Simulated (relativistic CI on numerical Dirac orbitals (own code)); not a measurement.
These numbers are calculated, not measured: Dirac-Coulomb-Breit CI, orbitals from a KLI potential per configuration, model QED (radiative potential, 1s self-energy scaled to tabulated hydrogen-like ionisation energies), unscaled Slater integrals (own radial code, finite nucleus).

The strongest absorption lines from the ground level of an ion, among the configurations computed and to levels below about 755 eV (vacuum wavelength in nm, gf): 3.2250 (9.8), 3.2441 (4.6), 3.2705 (1.4), 3.4170 (7.5), 3.6979 (0.33), 3.9358 (0.35), 3.9635 (0.83), 4.0348 (0.34).

Question: Which ion is it?
A. Th41+
B. Pb35+
C. Rn39+
D. Th43+

Answer: D. Th43+ has 47 electrons and the ground level 4s2 4p6 4d10 4f 2F°_5/2; the strongest line goes to 4s2 4p6 4d9 4f2 2F_5/2. The pattern of lines fixes the number of electrons, and along that sequence the line energies rise steadily with the charge (about as its square where n changes within one kind of shell, about linearly where n is kept but much faster in heavy ions where fine structure, which grows about as Z⁴, sets the gap, and irregularly where shells cross), which fixes Z. Configurations outside the model, such as inner-shell arrays, can give stronger lines. At this charge energies of transitions that change n are usually good to better than 1 %, and those within a shell (Δn = 0) to a few per cent.

LS names give the leading component of a level, which can be under half, so a name can repeat, a term be missing and a line seem to break the LS rules.

Time and hardware: the run behind this took 1.6 s on one thread (processor not recorded).
